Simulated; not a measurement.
Cu(pzH)F (C3H4CuFN2), 11 atoms. Hardware: 4 threads of Intel Xeon on a shared host.

Correlated methods freeze 15 core orbitals.

Q: How many basis functions does each of these runs have, and roughly what does it cost? PBE-D4/def2-TZVPD, charge -1 doublet at the geometry of the charge 0 singlet, energy, from earlier orbitals; PBE0-D4/def2-TZVP, charge 0 singlet, energy, from earlier orbitals; HSE06-D4/def2-TZVP, charge 0 singlet, energy, from earlier orbitals; PBE0-D4/def2-TZVP, charge 1 doublet at the geometry of the charge 0 singlet, energy; r2SCAN-D4/def2-TZVP, charge 0 triplet at the geometry of the charge 0 singlet, energy, from earlier orbitals; PBE-D4/def2-TZVPD, charge 0 singlet, energy, from earlier orbitals; ωB97M-V/def2-TZVP, charge 1 doublet at the geometry of the charge 0 singlet, energy, from earlier orbitals; CCSD(T)/def2-SVP, charge 1 doublet at the geometry of the charge 0 singlet, energy, from earlier orbitals; revPBE-D4/def2-TZVP, charge 0 singlet, energy, from earlier orbitals; PBE-D4/def2-SVP, charge 0 singlet, relaxation, 6 steps; MP2/def2-TZVP, charge 0 singlet, energy, from earlier orbitals; PBE0-D4/def2-SVP, charge 0 singlet, energy, from earlier orbitals.

A: Other jobs shared the machine, so times can vary by a factor of up to 3. A dash marks memory too small to be measured apart from the calling script's.

```csv
run,functions,fitting or Cholesky vectors,wall time,peak host memory (GiB)
"PBE0-D4/def2-SVP, charge 0 singlet, energy, from earlier orbitals",135,1411,2.9 s,–
"revPBE-D4/def2-TZVP, charge 0 singlet, energy, from earlier orbitals",255,1635,4.1 s,–
"PBE0-D4/def2-TZVP, charge 0 singlet, energy, from earlier orbitals",255,1724,6 s,0.85
"HSE06-D4/def2-TZVP, charge 0 singlet, energy, from earlier orbitals",255,1724,6.5 s,0.89
"MP2/def2-TZVP, charge 0 singlet, energy, from earlier orbitals",255,1878,6.5 s,0.76
"PBE-D4/def2-TZVPD, charge 0 singlet, energy, from earlier orbitals",309,1750,7.5 s,–
"r2SCAN-D4/def2-TZVP, charge 0 triplet at the geometry of the charge 0 singlet, energy, from earlier orbitals",255,1635,11 s,–
"PBE-D4/def2-SVP, charge 0 singlet, relaxation, 6 steps",135,1582,12 s,–
"PBE-D4/def2-TZVPD, charge -1 doublet at the geometry of the charge 0 singlet, energy, from earlier orbitals",309,2300,27 s,1.4
"PBE0-D4/def2-TZVP, charge 1 doublet at the geometry of the charge 0 singlet, energy",255,1724,43 s,1.6
"ωB97M-V/def2-TZVP, charge 1 doublet at the geometry of the charge 0 singlet, energy, from earlier orbitals",255,1713,1.7 min,1.5
"CCSD(T)/def2-SVP, charge 1 doublet at the geometry of the charge 0 singlet, energy, from earlier orbitals",135,1411,2.1 min,2.5
```
